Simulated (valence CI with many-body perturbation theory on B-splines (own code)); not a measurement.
Pa XLII: key properties

Level of theory: valence CI with perturbative core correlation (CI+MBPT): four valence electrons over a frozen Dirac-Fock core [Kr] 4d10, radial functions for each j: 7 s, 7 p, 7 d, 7 f, 4 g, 2 h, with the one-electron correlation potential Σ1 (screened to all orders), the two-electron term Σ2, the three-electron term Σ3, Breit, model QED; selected single and double excitations, second order for the rest, scaled by the run's own slope (own B-spline code, finite nucleus).

No measured spectrum was set against this ion. As an estimate, large intervals hold to a few tenths of a per cent, small ones and those within an open d or f shell to about a per cent. Excitations out of the core, of the other parity, are not computed and may begin above about 241 eV (a cautious bound); beyond it only levels of the ground parity were kept, without lifetimes.

Levels are named by their leading jj configuration (3d3/2^4 stands for four electrons in 3d with j = 3/2), which in mixed levels can hold well under half, so a name can repeat and another be missing.

Rates and lifetimes use the calculated energies. Strong lines usually hold to 10 to 20 %, long lifetimes can be off by a factor of two.

**Question.** What is the ground level?

**Answer.** (4f5/2^4) J=4, composition 50 % 4f⁴ ⁵I + 35 % 4f⁴ ³H + 6 % 4f⁴ ¹G, g = 0.736.

**Question.** How well does LS coupling describe the low levels?

**Answer.** Among the lowest 20 levels the leading LS term, summed over configurations, holds 43 % on average. For single configurations the figures are 43 % in LS and 89 % in jj coupling. Terms mix most in the J = 4 level at 210.71 × 10³ cm⁻¹, where the leading one holds 26 %.

**Question.** Name the longest-lived excited levels whose lifetime is computed, and their main decay.

**Answer.** (4f5/2^4) J=2 at 45.15 × 10³ cm⁻¹ lives 28.9 s, mostly by E2 to (4f5/2^4) J=4; (4f5/2^3 4f7/2) J=8 at 131.77 × 10³ cm⁻¹ lives 293 ms, mostly by M1 to (4f5/2^3 4f7/2) J=7; (4f5/2^4) J=0 at 132.70 × 10³ cm⁻¹ lives 207 ms, mostly by E2 to (4f5/2^4) J=2.

**Question.** What is the ionisation energy?

**Answer.** 1904.9 eV; NIST lists 1910 ± 100 eV (theoretical).

Time and hardware: the calculation behind this took 3.8 min (wall time) on one thread of Intel Xeon at 2.3 GHz. The host was shared with other jobs.
